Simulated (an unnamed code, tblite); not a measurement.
Cost and result up the ladder for Ca tetraazaporphyrin (C₁₆H₈CaN₈) (33 atoms). Total charge 0; singlet. Geometry: PBE-D4/def2-SVP.

Cartesian coordinates in Å:
```
C 2.886 3.055 0.286
C 3.695 1.965 0.480
C 2.897 0.780 0.147
N 3.326 -0.471 0.364
C 2.549 -1.562 0.298
C 2.975 -2.876 0.791
C 1.882 -3.700 0.721
C 0.779 -2.895 0.184
N -0.484 -3.342 0.119
C -1.549 -2.570 -0.138
C -2.930 -3.026 0.056
C -3.738 -1.936 -0.138
C -2.858 -0.806 -0.452
N -3.301 0.455 -0.557
C -2.510 1.536 -0.605
C -3.018 2.904 -0.456
C -1.925 3.728 -0.386
C -0.740 2.869 -0.492
N 0.508 3.326 -0.313
C 1.588 2.544 -0.168
N 1.655 1.176 -0.292
N -1.136 1.566 -0.680
N -1.554 -1.242 -0.498
N 1.237 -1.632 -0.110
H 3.097 4.114 0.471
H 4.721 1.925 0.862
H 3.977 -3.087 1.182
H 1.780 -4.743 1.041
H -3.202 -4.045 0.354
H -4.827 -1.855 -0.036
H -4.081 3.156 -0.367
H -1.884 4.811 -0.226
Ca 0.183 -0.121 -1.442
```

The unnamed code on 4 threads of AMD EPYC 7R13 on a shared host and a share (37 GiB) of an NVIDIA H100 80GB HBM3; xTB runs through tblite. Times are rough, summed over both states, and most runs start from the orbitals of an earlier one. PBE0-D4/def2-TZVP serves as the yardstick here, not as an exact answer. The other state is a doublet.

The xTB rows come from tblite. Single mean-field runs in def2-TZVP are fitted with def2-universal-jkfit.

Raw xTB energies of ions are shifted by several eV.

```json
{"level": "GFN2-xTB", "functions": "113", "wall time": "-", "vertical IE (eV)": "12.19", "difference from PBE0-D4/def2-TZVP (eV)": "5.14"}
{"level": "GFN1-xTB", "functions": "121", "wall time": "-", "vertical IE (eV)": "12.23", "difference from PBE0-D4/def2-TZVP (eV)": "5.18"}
{"level": "PBE-D4/def2-TZVP (with forces)", "functions": "828", "wall time": "9.6 s", "vertical IE (eV)": "7.22", "difference from PBE0-D4/def2-TZVP (eV)": "0.16"}
{"level": "PBE0-D4/def2-TZVP", "functions": "828", "wall time": "10 s", "vertical IE (eV)": "7.05", "difference from PBE0-D4/def2-TZVP (eV)": "0.00"}
{"level": "B97M-V/def2-TZVP", "functions": "828", "wall time": "16 s", "vertical IE (eV)": "7.01", "difference from PBE0-D4/def2-TZVP (eV)": "-0.04"}
```
